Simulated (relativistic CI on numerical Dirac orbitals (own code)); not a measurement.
Radial Dirac CI calculation of Er IV.

Command:

```sh
python run_levels.py task.json out
```

Input:

```
atom Er  Z=68  charge=3  electrons=65
nucleus A=166  rms_radius_fm=5.2516
hamiltonian dirac-coulomb  breit=on  qed=on  c_scale=1
orbitals kli  potential=per-configuration
slater_scale 1
correlation none
mixing on
grid step=0.0125 r_max=50.3
scf mixing=0.4 start=green max_iterations=80 tolerance=0.05 node_fill=0.05
configurations
  [Xe] 4f11
end
```

Output:

```
SCF 1: [Xe] 4f11
 iter      energy (Ha)   residual   last orbital (Ha)
    1    -13047.842168   3.38e+00     -4.38105
    2    -13088.503078   7.83e-01     -2.78275
    3    -13090.365097   2.49e-01     -2.41908
    4    -13090.736567   1.81e-01     -2.41570
    5    -13090.812430   4.60e-02     -2.33745
orbital energies (Ha): 4p3/2 -12.7050  4d3/2 -7.8412  4d5/2 -7.5540  5s -3.3708  5p1/2 -2.5511  5p3/2 -2.3374  4f5/2 -1.6980  4f7/2 -1.6562
configuration averages (Ha): Dirac-Coulomb, Breit, QED
  4f11                        -13090.812430   12.794556    8.616905
levels: no., configuration, term, J, E (cm-1), weight
   1 4f11                   4I*  15/2             0.0  0.98
   2 4f11                   4I*  13/2          6625.0  0.99
   3 4f11                   4I*  11/2         10616.0  0.87
   4 4f11                   4I*  9/2          13355.7  0.72
   5 4f11                   4F*  9/2          18534.6  0.62
   6 4f11                   2H*  11/2         22077.6  0.72
   7 4f11                   4S*  3/2          23108.0  0.72
   8 4f11                   4F*  7/2          24781.8  0.90
   9 4f11                   4F*  5/2          26835.4  0.87
  10 4f11                   4F*  3/2          27129.5  0.65
  11 4f11                   2H*  9/2          27354.1  0.35
  12 4f11                   2K*  15/2         31067.8  0.93
  13 4f11                   4G*  11/2         31979.2  0.82
  14 4f11                   2G*  7/2          32604.3  0.71
lowest total energy -13069.593021 Ha
end: converged
```

Against the reference input this run has: SCF tolerance 0.05. The reference run ends at -13069.619420 Ha with Breit and QED terms. The iteration limit was 80 against 150. This setting is bad on purpose; its numbers may not be properties of the ion.

With so few configurations and no correlation, terms lie too far apart (by 10 to 50 % or more near neutrality), their order can be wrong, and levels of other configurations are missing.
